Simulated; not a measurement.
Reactions of CAlCl2N, SMILES `N#[C][Al]([Cl])[Cl]`.

Computed with an electronic-structure code on PBE0-D4/def2-TZVP structures; ΔE is electronic, products minus reactants. CBS: MP2 limit from def2 TZ/QZ plus the TZ coupled-cluster correction, frozen cores. This one scheme is used for every species. For Se outer-core shells are correlated without core-valence functions, which leaves a few kJ/mol of doubt a bond. Scalar relativity is left out up to krypton. Each species was taken in one conformer, which may not be the lowest. Close contacts that the SMILES don't draw, and that count in the energies: O···B 1.68 Å in `BCO`.

(1) Order these by ΔE at CCSD(T)/CBS, lowest first. (An estimate is asked.)
A. `N#[C][Al]([Cl])[Cl]` + `CCO` → `CC[O][Al]([Cl])[Cl]` + `C#N`
B. `N#[C][Al]([Cl])[Cl]` + NH₃ → `[NH2][Al]([Cl])[Cl]` + `C#N`
C. `N#[C][Al]([Cl])[Cl]` + `BCO` → `BCOC#N` + `[Cl][AlH][Cl]`
D. `N#[C][Al]([Cl])[Cl]` + H₂Se → `[Cl][Al]([Cl])[SeH]` + `C#N`
E. `N#[C][Al]([Cl])[Cl]` + `BO` → `BOC#N` + `[Cl][AlH][Cl]`

Largest T1 diagnostic: 0.016, for `BOC#N`.

Results:

(1) A (-0.79 eV), D (-0.65 eV), B (-0.38 eV), C (+1.36 eV), E (+1.74 eV).

Wall times of runs on species here (3 to 11 atoms): PBE0-D4/def2-TZVP relaxation (13 runs), 1.3 to 33 s each; PBE0-D4/def2-TZVP vibrational analysis (13 runs), 3.6 s to 3.1 min each. They ran on 2 to 4 threads of various AMD EPYC, Arm Neoverse and Intel Xeon processors (where recorded). Some hosts were shared with other jobs. The program was a development build.
